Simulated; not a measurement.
The numbers below are computed, except where a source is named.
Question: Spin polarisation of the 3d5 shell in the iron ion Fe3+. Start: [Ar] 3d(up 2.5, down 2.5); electrons of 3d are moved from spin down to spin up, other shells keep equal spins. Code: a radial shooting solver on a logarithmic mesh with Libxc functionals. Model: non-relativistic Kohn-Sham, PBE, spin-polarised, spherical densities, point nucleus. Estimate the energy gained and the exchange splitting at a moment of 5 Bohr magnetons.

Answer: At moment 5 the spin-polarisation energy is -6.987 eV and the 3d exchange splitting 5.634 eV, that is 1.127 eV per Bohr magneton; E = -I m^2/4 would give I = 1.118 eV.

Of two timed runs behind this, the shorter took 0.1 s of wall time and the longer 0.11 s, on one thread (processor not recorded).
